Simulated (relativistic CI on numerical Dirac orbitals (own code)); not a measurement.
**Electric-dipole transitions in Db82+**

Method of calculation: Dirac-Coulomb-Breit CI, separate exchange-only KLI orbitals for each configuration, model QED, unscaled Slater integrals (own radial code, finite nucleus).

Configurations in the expansion (outside the closed core [Ne]): 3s2 3p6 3d5, 3s2 3p5 3d6, 3s2 3p4 3d7, 3s 3p6 3d6, 3p6 3d7, 3s 3p5 3d7, 3s2 3p6 3d4 4s, 3s2 3p6 3d4 4p, 3s2 3p4 3d6 4s, 3s2 3p5 3d5 4s, 3s2 3p6 3d4 4f, 3s2 3p6 3d3 4s2, 3s2 3p6 3d4 5s, 3p6 3d6 4s, 3p6 3d5 4s2. Levels of other configurations are missing.

| λ vac (nm) | Lower | Upper | A (s⁻¹) | gf | Branching (%) |
| --- | --- | --- | --- | --- | --- |
| 1.2948 | 3s2 3p6 3d5 2F_7/2 [8] | 3s2 3p5 3d6 2F°_5/2 [87] | 4.86e+12 | 7.32e-01 | 50.6 |
| 1.2973 | 3s2 3p6 3d5 6S_5/2 [2] | 3s2 3p5 3d6 4D°_3/2 [76] | 5.57e+12 | 5.62e-01 | 69.0 |
| 1.2985 | 3s2 3p6 3d5 2H_11/2 [3] | 3s2 3p5 3d6 2G°_9/2 [82] | 6.00e+12 | 1.52e+00 | 64.4 |
| 1.2997 | 3s2 3p6 3d5 4G_7/2 [4] | 3s2 3p5 3d6 2D°_5/2 [81] | 7.22e+12 | 1.10e+00 | 78.3 |
| 1.3022 | 3s2 3p6 3d5 2G_9/2 [6] | 3s2 3p5 3d6 2F°_7/2 [83] | 8.35e+12 | 1.70e+00 | 90.8 |
| 1.3026 | 3s2 3p6 3d5 4G_11/2 [12] | 3s2 3p5 3d6 2H°_9/2 [121] | 6.09e+12 | 1.55e+00 | 69.5 |
| 1.3035 | 3s2 3p6 3d5 4D_7/2 [13] | 3s2 3p5 3d6 4P°_5/2 [122] | 5.67e+12 | 8.67e-01 | 64.7 |
| 1.3057 | 3s2 3p6 3d5 2D_5/2 [7] | 3s2 3p5 3d6 2D°_3/2 [85] | 6.52e+12 | 6.66e-01 | 72.8 |
| 1.3071 | 3s2 3p6 3d5 2I_13/2 [15] | 3s2 3p5 3d6 2H°_11/2 [123] | 8.29e+12 | 2.55e+00 | 87.1 |
| 1.3086 | 3s2 3p6 3d5 4G_9/2 [14] | 3s2 3p5 3d6 2F°_7/2 [120] | 5.90e+12 | 1.21e+00 | 71.1 |
| 1.3086 | 3s2 3p6 3d5 2D_5/2 [1] | 3s2 3p5 3d6 2P°_3/2 [36] | 7.76e+12 | 7.97e-01 | 98.9 |
| 1.3109 | 3s2 3p6 3d5 2D_5/2 [1] | 3s2 3p5 3d6 2D°_5/2 [35] | 9.13e+12 | 1.41e+00 | 99.0 |
| 1.3146 | 3s2 3p6 3d5 2G_9/2 [6] | 3s2 3p5 3d6 2G°_9/2 [82] | 2.43e+12 | 6.30e-01 | 26.1 |
| 1.3154 | 3s2 3p6 3d5 2G_9/2 [25] | 3s2 3p5 3d6 2F°_7/2 [135] | 6.99e+12 | 1.45e+00 | 76.9 |
| 1.3244 | 3s2 3p6 3d5 6S_5/2 [2] | 3s2 3p5 3d6 2F°_5/2 [67] | 2.91e+12 | 4.59e-01 | 80.6 |
| 1.3248 | 3s2 3p6 3d5 2H_11/2 [38] | 3s2 3p5 3d6 2G°_9/2 [166] | 7.41e+12 | 1.95e+00 | 88.8 |
| 1.3262 | 3s2 3p6 3d5 4G_7/2 [4] | 3s2 3p5 3d6 2F°_7/2 [75] | 2.05e+12 | 4.33e-01 | 51.2 |
| 1.3270 | 3s2 3p6 3d5 2H_11/2 [3] | 3s2 3p5 3d6 2G°_9/2 [74] | 2.24e+12 | 5.90e-01 | 33.2 |
| 1.3284 | 3s2 3p5 3d6 2D°_5/2 [35] | 3s2 3p4 3d7 2D_5/2 [155] | 1.39e+13 | 2.21e+00 | 78.6 |
| 1.3289 | 3s2 3p6 3d5 2H_11/2 [3] | 3s2 3p5 3d6 2H°_11/2 [72] | 6.97e+12 | 2.21e+00 | 95.4 |
| 1.3320 | 3s2 3p5 3d6 4G°_11/2 [28] | 3s2 3p4 3d7 4G_11/2 [143] | 5.45e+12 | 1.74e+00 | 83.3 |
| 1.3438 | 3s2 3p6 3d5 2G_9/2 [6] | 3s2 3p5 3d6 2G°_9/2 [74] | 3.83e+12 | 1.04e+00 | 56.8 |
| 1.3455 | 3s2 3p6 3d5 4G_7/2 [4] | 3s2 3p5 3d6 2F°_7/2 [68] | 2.50e+12 | 5.43e-01 | 85.6 |
| 1.3513 | 3s2 3p6 3d5 2F_7/2 [8] | 3s2 3p5 3d6 2G°_7/2 [77] | 3.99e+12 | 8.74e-01 | 78.8 |
| 1.3545 | 3s2 3p6 3d5 6S_5/2 [2] | 3s2 3p5 3d6 4D°_5/2 [61] | 2.12e+12 | 3.50e-01 | 64.1 |
| 1.3564 | 3s2 3p6 3d5 2H_9/2 [19] | 3s2 3p5 3d6 4F°_9/2 [113] | 3.56e+12 | 9.82e-01 | 67.4 |
| 1.3574 | 3s2 3p6 3d5 2D_5/2 [1] | 3s2 3p5 3d6 4D°_7/2 [33] | 2.64e+12 | 5.84e-01 | 97.1 |
| 1.3666 | 3s2 3p6 3d5 4G_11/2 [12] | 3s2 3p5 3d6 4G°_11/2 [106] | 3.66e+12 | 1.23e+00 | 89.5 |
| 1.3684 | 3s2 3p6 3d5 2I_13/2 [15] | 3s2 3p5 3d6 2I°_13/2 [108] | 4.00e+12 | 1.57e+00 | 92.9 |
| 1.4083 | 3s2 3p6 3d5 2H_11/2 [3] | 3s2 3p5 3d6 2I°_13/2 [55] | 1.08e+12 | 4.51e-01 | 96.6 |

Terms are leading LS components. Brackets give the number of a level in order of energy, since labels repeat. The list gives strong lines, with weight on those to low levels, without lines whose two gauges differ by over a factor of 2.5, among the lowest 200 of 2819 levels, so that lines to higher ones, which can be the strongest, are missing. Levels whose partners in the same complex of configurations lie outside the list can be far off, and so can their lines. Rates are taken at the computed energies, electric ones in the length gauge.

At this charge energies of transitions that change n are usually good to better than 1 %, and those within a shell (Δn = 0) to a few per cent.

LS names give the leading component of a level, which can be under half, so a name can repeat, a term be missing and a line seem to break the LS rules.

The calculation behind this took 1.3 s of wall time on one thread (processor not recorded).
